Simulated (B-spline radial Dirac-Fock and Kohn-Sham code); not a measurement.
Atomic SCF run for Rn⁵⁺

ΔSCF core binding energies without Breit or QED terms, calculated with a radial B-spline solver. Keys: rel is the Hamiltonian (dirac, or spin-free x2c and nr, where L3 and M5 stand for the whole 2p and 3d shells), method is hf or an exchange,correlation pair (spin-unpolarised, also for the hole states), nuc the nuclear model, radius_factor scales its radius, rmax is the box in bohr, h the logarithmic mesh step, order the B-spline order, points the quadrature points per cell, c_factor scales the speed of light, and damp, ndamp, maxit and tol steer the iteration. The run stops when the commutator error falls below 10·tol·max(1, Z/10), or the numerical noise floor, and the energy has settled to about 1e-8 Ha; the virial ratio is −V/T.

Input (task.json):

```json
{"items": [{"Z": 86, "q": 5, "cfg": [[1, 0, 2], [2, 0, 2], [2, 1, 6], [3, 0, 2], [3, 1, 6], [3, 2, 10], [4, 0, 2], [4, 1, 6], [4, 2, 10], [4, 3, 14], [5, 0, 2], [5, 1, 6], [5, 2, 10], [6, 0, 2], [6, 1, 1]], "A": 222, "rrms": 5.6915, "do": "settings", "holes": ["K", "L3", "M5"],
  "settings": [{"rel": "dirac", "method": "hf", "nuc": "fermi", "radius_factor": 1.0, "rmax": 45.0, "h": 0.18, "order": 8, "points": 10, "c_factor": 1.0, "maxit": 60, "damp": 0.5, "ndamp": 3, "tol": 1e-08}]}]}
```

Command: `python xray2_run.py task.json out`

Ground-state iterations:

```
iter   energy (Ha)        error
   1   -23590.65987674  1.64e+00
   2   -23595.83084605  1.67e-01
   3   -23596.35467600  5.27e-02
   4   -23596.40055419  1.88e-02
   5   -23596.40803176  4.17e-03
   6   -23596.40848996  8.89e-04
   7   -23596.40850970  2.81e-04
   8   -23596.40851186  4.15e-05
   9   -23596.40851189  1.52e-06
  10   -23596.40851189  1.73e-07
```

The ground state converged in 10 iterations, with total energy -23596.40851 Ha, virial ratio 1.84454 and highest orbital energy -58.79 eV. ΔSCF binding energies: K (1s) 99041.0 eV, L3 (2p3/2) 14724.2 eV, M5 (3d5/2) 2957.3 eV.
